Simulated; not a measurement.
Reactions of C₂H₆BNOS, SMILES `C=C(N)SBO`.

Computed with an electronic-structure code on PBE0-D4/def2-TZVP structures; ΔE is electronic, products minus reactants. CBS: MP2 limit from def2 TZ/QZ plus the TZ coupled-cluster correction, frozen cores. This one scheme is used for every species. Functionals use def2-TZVPP. One conformer a species, not always the lowest.

```tsv
reaction	CCSD/CBS(def2) (kcal/mol)	MP2/CBS(def2) (kcal/mol)	r2SCAN-D4 (kcal/mol)	CCSD(T)/CBS(def2) (kcal/mol)
`C=C(N)SBO` + H₂O → `OBO` + `C=C(N)S`	-11.1	-8.7	-10.7	-9.6
`C=C(N)SBO` + `C=S` → `OBC=S` + `C=C(N)S`	17.7	19.3	19.4	18.7
`C=C(N)SBO` + H₂O → `C=C(N)O` + `OBS`	5.5	9.3	3.6	7.2
`C=C(N)SBO` + `[SiH3]S` → `OBS[SiH3]` + `C=C(N)S`	5.8	6.0	5.5	6.1
`C=C(N)SBO` + `OCF` → `OBOCF` + `C=C(N)S`	-9.9	-7.7	-8.4	-8.5
`C=C(N)SBO` + NH₃ → `C=C(N)N` + `OBS`	1.9	4.8	1.8	3.5
```

Largest T1 diagnostic: 0.016, for `C=S`.

Wall-clock times of runs on species here: PBE0-D4/def2-TZVP vibrational analysis (12 runs), 0.8 s to 2.6 min each. They ran on 2 threads of various AMD EPYC, Arm Neoverse and Intel Xeon processors (where recorded). Some shared hosts; development build.
